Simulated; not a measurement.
Isolated molecules relaxed with PBE0-D4/def2-TZVP; ΔE leaves out vibrations. CCSD(T)/CBS is the MP2 limit (def2-TZVPP, def2-QZVPP) plus CCSD(T) − MP2 in def2-TZVPP, frozen cores. DFT in def2-TZVPP. For Mg outer-core shells are correlated without core-valence functions, which leaves a few kJ/mol of doubt a bond. Scalar relativity is left out up to krypton. Each species was taken in one conformer, which may not be the lowest.

Reaction (redistribution): `[OH][Zn][N]([SiH3])[SiH3]` + `C[S][Mg][OH]` → `C[S][Zn][OH]` + `[OH][Mg][N]([SiH3])[SiH3]`

`[OH][Zn][N]([SiH3])[SiH3]`:

Cartesian coordinates in Å:
```
O -0.775 1.117 3.186
Zn -0.407 0.545 1.556
N 0.093 -0.033 -0.098
Si 0.335 -1.723 -0.335
Si 0.274 1.137 -1.352
H -1.708 1.172 3.402
H -0.576 -2.274 -1.378
H 1.732 -2.035 -0.750
H 0.059 -2.427 0.951
H -0.047 2.482 -0.795
H -0.643 0.869 -2.496
H 1.663 1.169 -1.890
```

`C[S][Mg][OH]`:

Cartesian coordinates in Å:
```
C 0.065 -1.751 0.046
S 0.957 -0.592 -1.049
Mg 0.240 1.458 -0.346
O -0.309 3.018 0.254
H 0.363 -2.757 -0.249
H 0.333 -1.611 1.092
H -1.016 -1.671 -0.069
H -0.633 3.906 0.321
```

`C[S][Zn][OH]`:

Cartesian coordinates in Å:
```
C -1.507 -0.139 0.660
S -0.384 1.297 0.596
Zn 1.363 0.473 -0.342
O 2.854 -0.220 -1.012
H -2.421 0.212 1.138
H -1.756 -0.503 -0.336
H -1.094 -0.949 1.259
H 2.944 -0.171 -1.965
```

`[OH][Mg][N]([SiH3])[SiH3]`:

```xyz
12

O     0.439    1.251    3.185
Mg    0.206    0.635    1.559
N    -0.022   -0.091   -0.201
Si   -1.508   -0.868   -0.537
Si    1.276    0.094   -1.299
H     0.461    1.781    3.969
H    -2.284   -0.222   -1.635
H    -1.362   -2.310   -0.887
H    -2.340   -0.789    0.708
H     2.364    0.835   -0.582
H     0.921    0.885   -2.513
H     1.850   -1.201   -1.768
```

```tsv
level	ΔE (kJ/mol)
PBE	-26.4
r2SCAN	-27.3
SCS-MP2/def2-TZVPP	-20.3
CCSD(T)/def2-TZVPP	-20.4
```

Task: What does CCSD(T)/CBS give? (Estimate.)

Result: Computed: -29.0 kJ/mol. The listed levels differ from it by 2.6, 1.7, 8.7, 8.6 kJ/mol.

Largest T1 diagnostic among the species: 0.016.

CCSD(T)/CBS has its own doubt, a few kJ/mol and more with outer-core shells, so smaller differences from it don't rank the levels.

Wall-clock times of runs on species here (8 to 12 atoms): PBE0-D4/def2-TZVPP single point (4 runs), 1.9 to 2.8 s each; MP2/def2-QZVPP single point (2 runs), 16 s each; PBE0-D4/def2-TZVP relaxation (4 runs), 22 to 61 s each; CCSD(T)/def2-TZVPP single point (2 runs), 79 to 97 s each; PBE0-D4/def2-TZVP vibrational analysis (3 runs), 98 s to 2 min each. They ran on 2 to 4 threads of various AMD EPYC and Intel Xeon processors (where recorded). Some hosts were shared, so the times are rough. The program was a development build.
